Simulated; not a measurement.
Trial structure: [GaHF3]−, start shape: square planar, trans F/F, F/H.

```xyz
5

Ga     0.0537     0.0000     0.0000
H      1.6332     0.0000     0.0000
F      0.0537     1.8480     0.0000
F     -1.7943     0.0000     0.0000
F      0.0537    -1.8480     0.0000
```
Charge -1, spin multiplicity 1.

Level of theory: PBE0/def2-TZVPD, restricted as run.

After 5 energy evaluations the energy has fallen by 0.60 kcal/mol and the intended bonds are there, in a shape that is square planar, trans F/F, F/H. The end point (C2v): first-order saddle, 247i cm⁻¹. The lowest imaginary mode moves mainly H2. The symmetry of the start probably held the run here.
Displaced along the imaginary mode, the structure relaxes by a further 34.1 kcal/mol and now the bonds are those of the previous point, in a shape that is tetrahedral (now against before: F–Ga 1.81 against 1.80/1.86 Å; sorted bond angles differing by up to 72°). The end point (C3v): minimum.

Final geometry:
Bond lengths (Å): Ga1–H2 1.583, Ga1–F3 1.809, Ga1–F4 1.809, Ga1–F5 1.809; angles (°): H2–Ga1–F3 112.4, H2–Ga1–F4 112.4, H2–Ga1–F5 112.4, F3–Ga1–F4 106.4, F3–Ga1–F5 106.4, F4–Ga1–F5 106.4.

Bonds are judged by distance (1.2 times the sum of covalent radii, 1.32 for bridging hydrogen, 1.5 where pieces are held stiffly; atoms across a flat four-ring of two O, N, S or halogen bridges, and doubly bridged s-block atoms, are not joined).
